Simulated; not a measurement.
Saddle point of CH₈BFO, closed shell (CH₅B ([BH2][CH3]) + H₂O + HF → BH₃O ([BH2][OH]) + CH₄ + HF; bonds formed: C2–H7, H5–F8; dative contacts that become bonds: B1–O6; bonds broken: B1–C2, H5–O6, H7–F8), PBE0-D4/def2-TZVP structure:

B1  (-0.703, -0.477, 0.195)
C2  (0.860, -0.627, -0.644)
H3  (-1.557, -0.177, -0.600)
H4  (-0.806, -1.563, 0.694)
H5  (-0.134, 1.440, 0.710)
O6  (-0.604, 0.590, 1.305)
H7  (0.509, 0.600, -0.507)
F8  (0.474, 1.879, -0.223)
H9  (1.427, -0.053, -1.397)
H10  (0.437, -1.435, -1.240)
H11  (1.580, -0.991, 0.083)
H12  (-1.483, 0.814, 1.623)
(Å)

Energies are electronic, without zero-point energy. Barriers and step energies count from the start structure reached by relaxing down the imaginary mode; all methods use the PBE0-D4 structures, on which another method's saddle can fall below an end. Basis: def2-TZVPP, with def2-QZVPP for the basis limit; cores frozen in the correlated methods. B3LYP uses VWN-RPA correlation. Extrapolation: Hartree–Fock as exp(−7.88 √X), correlation as X^−2.97.

```csv
method,barrier (kJ/mol),step energy (kJ/mol)
SPW92,32.2,-45.3
PBE-D4,65.3,-87.1
BLYP-D4,81.3,-111.8
r2SCAN-D4,74.5,-92.3
B97M-V,101.9,-99.5
PBE0-D4,82.6,-89.3
B3LYP-D4,93.1,-111.1
r2SCAN0-D4,87.6,-93.3
BHLYP-D4,114.1,-115.2
CAM-B3LYP-D4,?,-106.2
wB97X-V,95.2,-100.5
wB97M-V,96.1,-96.9
B2PLYP,97.6,-111.7
PBE-QIDH,94.2,-93.0
RPA on PBE,?,-105.3
HF,?,-153.9
MP2,94.9,-99.2
CCSD,115.1,-107.0
CCSD(T),104.7,-100.8
```

Q: Fill in the withheld barriers. (An estimate is asked for; the value comes from the calculation.)

A: Computed: CAM-B3LYP-D4 92.2; HF 164.2; RPA on PBE 102.2 kJ/mol. Each is the energy of the saddle less that of the start structure, by the same method.

For comparison, the barrier by CCSD(T) at an estimated basis limit (MP2 extrapolated from triple and quadruple zeta, plus CCSD(T) − MP2 in triple zeta) is 103.5 kJ/mol.

The T1 diagnostic stays at or below 0.011.

Labels in which every atom is bracketed show which atoms are joined, not bond orders.

For scale, one of the runs: CCSD(T)/def2-TZVPP, 236 basis functions, launched by `dft run in.yaml --threads 4 --pin off --events-out ev --progress --plain --max-ram 9574MiB`. Time: 2.5 min of wall clock on 4 CPU threads of an Intel Xeon; the host was shared. Peak host memory: 4.7 GiB.
